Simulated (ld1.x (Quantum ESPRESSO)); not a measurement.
# Building the PAW potential for thallium (PBE, scalar-relativistic).

ld1.x (Quantum ESPRESSO) 7.5 input, shortened:

```
&input
   title='Tl', zed=81., rel=1, dft='PBE', iswitch=3,
   config='[Xe] 4f14 5d10 6s2 6p1'
 /
 &inputp
   pseudotype=3, lpaw=.true., tm=.true., lloc=-1, rcloc=1.20,
   nlcc=.true., new_core_ps=.true., rcore=0.60,
   which_augfun='BG', rmatch_augfun=1.15
 /
6
5S  1  0   2.00   0.00  1.60  1.85  0.0
6S  2  0   2.00   0.00  1.60  1.85  0.0
5P  2  1   6.00   0.00  1.55  2.10  0.0
6P  3  1   1.00   0.00  1.55  2.10  0.0
5D  3  2  10.00   0.00  1.10  1.25  0.0
5D  3  2   0.00   0.10  1.10  1.25  0.0
 &test
   configts(1)='5s2 5p6 5d10 6s2 6p1'
 /
```

All-electron outer shells of the reference configuration (PBE, scalar-relativistic, ld1.x):

```csv
shell,level (eV),outermost node (bohr),outermost maximum (bohr)
4d,-375.02,0.19,0.39
5s,-131.00,0.46,0.80
4f,-114.03,–,0.36
5p,-76.10,0.50,0.91
5d,-15.49,0.53,1.11
6s,-9.55,1.04,2.08
6p,-2.37,1.23,2.91
```

What the tests gave:

```json
{"Cutoffs needed": "70 Ry and 120 Ry (the cutoffs (Ry, on a coarse ladder) from which the occupation-weighted sum of valence levels, in a spherical-Bessel basis at the reference potential, stays within 10 and 1 mRy of its value at 400 Ry)", "Ghost test": "no extra level below or beside the all-electron valence levels (s, p, d, f tested) (spherical-Bessel basis up to 400 Ry, 20 bohr box)", "Largest excitation error": "+146 meV (all-electron minus pseudo) for 5s2 5p5 5d10 6s2 6p1, out of 7 test configurations", "Lowest eigenvalue of the overlap operator": "0.52 (s channel)"}
```

Generation and tests took about 2.1 s on one core of a shared server CPU.
